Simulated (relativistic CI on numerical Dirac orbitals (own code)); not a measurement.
**Electric-dipole lines of Db48+**

Calculated at this level of theory: Dirac-Coulomb-Breit CI, separate exchange-only KLI orbitals for each configuration, model QED, unscaled Slater integrals (own radial code, finite nucleus).

Configurations in the expansion (outside the closed core [Ar] 3d10): 4s2.4p6.4d10.4f11, 4s2.4p6.4d9.4f12, 4s2.4p6.4d10.4f10.5s, 4s2.4p6.4d8.4f13, 4s2.4p6.4d10.4f9.5s2, 4s2.4p5.4d10.4f12, 4s2.4p6.4d10.4f10.5p, 4s2.4p6.4d10.4f10.5d, 4s2.4p4.4d10.4f13, 4s.4p6.4d10.4f12, 4s2.4p5.4d9.4f13, 4p6.4d10.4f13, 4s.4p6.4d9.4f13, 4s.4p5.4d10.4f13, 4s.4p6.4d10.4f11.5s, 4p6.4d10.4f12.5s. Levels of other configurations are missing.

```csv
λ vac (Å),Lower,Upper,A (s⁻¹),gf,Branching (%)
26.763,4s2.4p6.4d10.4f11 2G°_9/2 [2],4s2.4p6.4d10.4f10.5s 2H_9/2 [192],5.04e+10,5.41e-02,87.6
26.842,4s2.4p6.4d10.4f11 2G°_9/2 [2],4s2.4p6.4d9.4f12 2G_9/2 [190],3.48e+12,3.75e+00,90.5
26.976,4s2.4p6.4d10.4f11 2H°_11/2 [3],4s2.4p6.4d9.4f12 2G_9/2 [190],2.11e+11,2.30e-01,5.5
27.087,4s2.4p6.4d10.4f11 2P°_3/2 [4],4s2.4p6.4d9.4f12 2P_3/2 [188],2.40e+12,1.06e+00,69.5
27.110,4s2.4p6.4d10.4f11 2G°_9/2 [2],4s2.4p6.4d9.4f12 2H_11/2 [176],9.51e+10,1.26e-01,3.1
27.246,4s2.4p6.4d10.4f11 2H°_11/2 [3],4s2.4p6.4d9.4f12 2H_11/2 [176],2.87e+12,3.83e+00,94.9
27.283,4s2.4p6.4d10.4f11 2P°_3/2 [4],4s2.4p6.4d9.4f12 2P_1/2 [178],2.39e+12,5.33e-01,98.1
27.325,4s2.4p6.4d10.4f11 4I°_15/2 [1],4s2.4p6.4d9.4f12 4I_15/2 [140],2.40e+12,4.30e+00,97.6
27.498,4s2.4p6.4d10.4f11 2D°_5/2 [5],4s2.4p6.4d9.4f12 2P_3/2 [188],1.03e+12,4.69e-01,30.0
27.609,4s2.4p6.4d10.4f11 2H°_11/2 [3],4s2.4p6.4d9.4f12 2G_9/2 [154],8.32e+10,9.51e-02,13.5
27.683,4s2.4p6.4d10.4f11 2F°_7/2 [6],4s2.4p6.4d9.4f12 2G_9/2 [190],9.01e+10,1.03e-01,2.3
27.710,4s2.4p6.4d10.4f11 4I°_15/2 [1],4s2.4p6.4d9.4f12 4H_13/2 [115],2.82e+10,4.54e-02,8.2
27.865,4s2.4p6.4d10.4f11 4I°_15/2 [1],4s2.4p6.4d9.4f12 4K_17/2 [112],1.28e+11,2.68e-01,74.1
27.930,4s2.4p6.4d10.4f11 2P°_3/2 [4],4s2.4p6.4d10.4f10.5s 6S_5/2 [134],1.23e+11,8.60e-02,90.7
27.942,4s2.4p6.4d10.4f11 2P°_3/2 [4],4s2.4p6.4d9.4f12 2D_5/2 [133],1.17e+12,8.19e-01,91.1
28.043,4s2.4p6.4d10.4f11 2D°_5/2 [5],4s2.4p6.4d9.4f12 2F_7/2 [163],9.82e+11,9.26e-01,94.2
28.183,4s2.4p6.4d10.4f11 2G°_9/2 [2],4s2.4p6.4d9.4f12 4G_11/2 [113],5.73e+11,8.19e-01,83.1
28.190,4s2.4p6.4d10.4f11 2H°_11/2 [3],4s2.4p6.4d9.4f12 4H_13/2 [115],2.58e+11,4.30e-01,75.2
28.331,4s2.4p6.4d10.4f11 2H°_11/2 [3],4s2.4p6.4d9.4f12 4G_11/2 [113],4.69e+10,6.77e-02,6.8
28.351,4s2.4p6.4d10.4f11 2F°_7/2 [6],4s2.4p6.4d9.4f12 2G_9/2 [154],4.85e+11,5.84e-01,78.6
```

Terms are leading LS components. Brackets give the number of a level in order of energy, since labels repeat. The list gives strong lines, with weight on those to low levels, without lines whose two gauges differ by over a factor of 2.5, among the lowest 200 of 2710 levels, so that lines to higher ones, which can be the strongest, are missing. Levels whose partners in the same complex of configurations lie outside the list can be far off, and so can their lines. Rates are taken at the computed energies, electric ones in the length gauge.

At this charge energies of transitions that change n are usually good to better than 1 %, and those within a shell (Δn = 0) to a few per cent.

LS names give the leading component of a level, which can be under half, so a name can repeat, a term be missing and a line seem to break the LS rules.

Run time: the calculation behind this took 1.9 s on one thread (processor not recorded).
